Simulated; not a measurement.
All-electron atom: the iridium ion Ir+ in [Xe] 4f14 5d7 6s1. Method: scalar-relativistic Kohn-Sham, SCAN, spin-unpolarised, spherical densities, finite nucleus; meta-GGA in the generalised Kohn-Sham scheme; Fermi nuclear charge, rms radius 5.4032 fm; computed with a radial shooting solver on a logarithmic mesh with Libxc functionals.

Normalised radial functions P(r) = r R(r), r in bohr:

```
   r/bohr * 4p, o 5p, + 5d (the largest magnitude, 1.74, reaches the edge; | marks zero, & curves that meet)
 0.001387                             &
 0.001615                             &
  0.00188                             &
 0.002171                             &
 0.002527                             &
 0.002942                             &
 0.003425                             &*
 0.003988                             &*
 0.004642                             &*
 0.005361                             +&
 0.006241                             +o*
 0.007266                             +o*
 0.008459                             +o *
 0.009847                             +o *
  0.01137                             + o *
  0.01324                             + o  *
  0.01541                             + o   *
  0.01794                             +  o   *
  0.02089                             +  o    *
  0.02412                             +   o    *
  0.02808                             |+  o     *
  0.03269                             |+  o      *
  0.03806                             |+  o      *
  0.04431                             | + o     *
  0.05117                             | + o    *
  0.05957                             | &   *
  0.06935                             |o &
  0.08074                           *o|   +
  0.09399                      *   o  |   +
   0.1094                 *      o    |   +
   0.1264              *        o     |   +
   0.1471             *         o     |  +
   0.1713                *       o    | +
   0.1994                      *    o +
   0.2321                           + |*o
   0.2681                         +   |    o     *
   0.3121                       +     |       o          *
   0.3633                       +     |        o               *
   0.4229                        +    |      o                   *
   0.4923                         +   |  o                     *
   0.5686                           o+|                   *
   0.6619                     o       |  +          *
   0.7706                o            |      + *
   0.8971             o               |    *    +
    1.044            o                | *         +
    1.206             o               |*           +
    1.404                o            *            +
    1.635                    o        *           +
    1.903                       o     *         +
    2.215                          o  *       +
    2.579                           o *     +
    2.979                            o*    +
    3.467                             &  +
    4.037                             & +
    4.699                             &+
    5.471                             &
    6.318                             &
    7.355                             &
    8.563                             &
```

4p: eigenvalue -513.42 eV, 2 radial nodes at r = 0.0760, 0.227 bohr, <r> = 0.450 bohr, 90 % of the charge inside 0.653 bohr. 5p: eigenvalue -64.198 eV, 3 radial nodes at r = 0.0751, 0.218, 0.537 bohr, <r> = 1.13 bohr, 90 % of the charge inside 1.65 bohr. 5d: eigenvalue -15.481 eV, 2 radial nodes at r = 0.200, 0.587 bohr, <r> = 1.67 bohr, 90 % of the charge inside 2.61 bohr.

The calculation behind this needed 0.15 s of wall time on one thread (processor not recorded).
